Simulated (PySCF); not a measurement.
Compound: C6H8O.
Cartesian coordinates in Å at the GFN2-xTB level; atoms count from 1:
```xyz
15
C6H8O angstrom
C     -2.6000   -0.2155   -1.3736
C     -1.3201   -0.5773   -1.2930
C     -0.4402   -0.0838   -0.2966
C      0.7395   -0.0108    0.2715
C      2.1674   -0.3394    0.3968
O      2.6580   -0.1930    1.7092
C     -0.3376    0.8315    0.8946
H     -3.2534   -0.6015   -2.1361
H     -3.0264    0.4819   -0.6719
H     -0.8934   -1.2788   -1.9995
H      2.3487   -1.3818    0.1147
H      2.7404    0.3039   -0.2976
H      2.3200    0.6347    2.0714
H     -0.3356    1.9077    0.7452
H     -0.7718    0.5305    1.8428
```

The closed-shell SCF was solved with PySCF and density fitting under several settings on one GFN2-xTB geometry (grid level 2 and gas phase unless stated).

```tsv
settings	basis functions	SCF cycles	E (Eh)	HOMO (eV)	LUMO (eV)	dipole (D)
PBE0/pcSseg-1	159	14	-308.1600	-6.48	-1.10	1.55
PBE0/def2-SVPD	207	14	-307.9936	-6.50	-1.15	1.59
PBE0/pcSseg-0, level shift 0.1 Eh	79	10	-307.4713	-6.62	-1.13	2.01
PBE0/6-311G**, fitting basis def2-qzvpp-jkfit	174	11	-308.2717	-6.39	-1.00	1.47
B97-D/6-31++G**, grid level 4, start guess vsap	174	17	-308.3516	-5.41	-1.91	1.57
OPBE/def2-SVPD	207	16	-308.2372	-5.49	-1.98	1.44
PBE/ANO-RCC-VDZP, grid level 3	138	16	-308.2623	-5.34	-1.84	1.46
OLYP/def2-SVP, level shift 0.2 Eh	138	12	-308.2274	-5.22	-1.70	1.27
```

**Question.** Estimate the row for these settings: HSE06/Sadlej pVTZ.

**Answer.** 
| settings | basis functions | SCF cycles | E (Eh) | HOMO (eV) | LUMO (eV) | dipole (D) |
| --- | --- | --- | --- | --- | --- | --- |
| HSE06/Sadlej pVTZ | 240 | 14 | -308.2895 | -6.07 | -1.53 | 1.49 |

**Question.** Over all rows, what range does the HOMO–LUMO gap span?

**Answer.** From 3.50 eV to 5.49 eV.

**Question.** And the dipole moment?

**Answer.** From 1.27 D (OLYP/def2-SVP, level shift 0.2 Eh) to 2.01 D (PBE0/pcSseg-0, level shift 0.1 Eh); the largest is 1.58 times the smallest, and the median is 1.49 D.

**Question.** Compare two rows with the functional PBE0: PBE0/pcSseg-1 and PBE0/pcSseg-0, level shift 0.1 Eh. Which energy is lower, and by how much?

**Answer.** PBE0/pcSseg-1 (159 functions) lies 0.6887 Eh or 432 kcal/mol below PBE0/pcSseg-0, level shift 0.1 Eh (79 functions).

B97-D ran without the empirical dispersion term, which would shift the total energy alone. Cycle counts include a coarse-grid stage where the run had one. All basis functions are spherical, in the Pople sets too. ANO-RCC sets were contracted for a scalar-relativistic Hamiltonian, but ran non-relativistically here.

One conformer stands for the species.

Timing: 9 timed runs behind this (inputs of 15 atoms) took 16 s to 2.3 min of wall time each (median 42 s), on one thread of Arm Neoverse N1. For example: PBE0/pcSseg-0 NMR shielding, 16 s; OLYP/def2-SVP indirect spin-spin coupling, 28 s; PBE0/6-311G** NMR shielding, 30 s; TDDFT OPBE/def2-SVPD, 63 s; B97-D/6-31++G** indirect spin-spin coupling, 95 s; PBE/ANO-RCC-VDZP NMR shielding, 2.3 min. The times give a sense of scale, and aren't a controlled comparison. The hosts were shared with other jobs, which can slow a run.
